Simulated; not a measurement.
`BB[SiH2]O` → `BBO` + `[SiH2]`  (silylene formation by 1,1-elimination)

Gas-phase electronic energies from the program, PBE0-D4/def2-TZVP geometries. CCSD(T)/CBS is the MP2 limit (def2-TZVPP, def2-QZVPP) plus CCSD(T) − MP2 in def2-TZVPP, frozen cores. This one scheme is used for every species. Functionals use def2-TZVPP. Each species was taken in one conformer, which may not be the lowest. Close contacts that the SMILES don't draw, and that count in the energies: H···B 1.34 Å in `BB[SiH2]O`.

```csv
species,LDA (SPW92) energy (Eh)
`BB[SiH2]O`,-415.75552
`BBO`,-126.22270
`[SiH2]`,-289.42437
```

Question: Work out ΔE.

Answer: ΔE = (-126.22270) + (-289.42437) − (-415.75552) = 0.10845 Eh = +2.95 eV. CCSD(T)/CBS gives +2.18 eV.

Largest T1 diagnostic among the species: 0.014.

From r2SCAN to r2SCAN0 (25 % exact exchange), in def2-TZVPP and without D4, ΔE moves by −0.06 eV. The D4 term adds +0.15 eV with B3LYP and +0.08 eV with PBE0; it sums over pairs of atoms, weighted by their polarisabilities, and B3LYP, whose exchange is more repulsive, gets the larger term.

B3LYP here is the variant with VWN-RPA as its local correlation; programs differ in this.

Wall times of runs on species here (3 to 10 atoms): PBE0-D4/def2-TZVPP single point (3 runs), 0.25 to 2.8 s each; PBE0-D4/def2-TZVP vibrational analysis (3 runs), 0.9 s to 1.9 min each. They ran on 2 threads of Arm Neoverse V2 (where recorded). Some hosts were shared, and the program was a development build.
